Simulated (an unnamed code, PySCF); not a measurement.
System: PbO, charge 0, multiplicity 1. SMILES: [O]=[Pb]
Coordinates optimised at B3LYP-D3(BJ)/def2-TZVP (unnamed code):
```
Pb
O 1 1.9216
```
Charge 0, spin multiplicity 1.

Wanted: vertical triplet-singlet gap, E(triplet) - E(singlet), in eV. Terms: def2 sets with scalar-relativistic core potentials past Kr; 6-31G* and kin with 6d, 5d where marked; each state is the SCF solution reached for its charge and spin; spin-orbit terms left out; LANL2DZ with its own core potentials from Na on; open shells spin-unrestricted. Ab initio and DFT rows: single points at B3LYP-D3(BJ) geometries (unnamed code). Levels can end on unlike triplets.

| species | coefficient | E at B3LYP/6-31G* with LANL2DZ past Ar (unnamed code), Eh | E at M06-2X/def2-TZVPD (PySCF), Eh |
|---|---|---|---|
| charge 0, triplet | +1 | -78.58462 | -267.85933 |
| charge 0, singlet | -1 | -78.67078 | -267.94761 |

 1 Eh = 27.2114 eV.

Question: Work the quantity out at each level.

Answer: 
- B3LYP/6-31G* with LANL2DZ past Ar: the sum of coefficient times E is 0.08616 Eh, or 2.345 eV. Result: 2.34 eV.
- M06-2X/def2-TZVPD: the sum of coefficient times E is 0.08828 Eh, or 2.402 eV. Result: 2.40 eV.
